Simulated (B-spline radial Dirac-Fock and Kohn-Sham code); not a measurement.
Ionisation of each subshell: Lr¹⁰¹⁺

System: Lr¹⁰¹⁺, 1s2; nuclear rms radius 5.9465 fm (A = 266).

Level of theory: relaxed Dirac-Fock hole states (ΔSCF) with Breit and QED corrections and a finite nucleus; a B-spline atomic structure program. The model has no electron correlation. Energies are counted from the vacuum level.

All terms are in eV, carry their sign (relaxation lowers the binding energy) and add up to the binding energy; ⟨r⟩ is the mean radius of the orbital in the initial state.

| subshell | −ε (Koopmans) | relaxation | Gaunt | retardation | QED | binding energy | ⟨r⟩ (bohr) |
| --- | --- | --- | --- | --- | --- | --- | --- |
| K | 170999.6 | -2.99 | -489.75 | 0.00 | -395.26 | 170111.6 | 0.011 |

For the deepest level, K (1s), the Breit terms make up -0.288 % of the binding energy, QED -0.232 % and orbital relaxation -0.002 %.

Going to the tabulated ground configuration of the next ion removes an electron from K (1s), computed at 170111.6 eV. NIST lists 170116 ± 8 eV as the ionisation energy of this species (theoretical), +4.42 eV from the computed value, within the stated uncertainty.
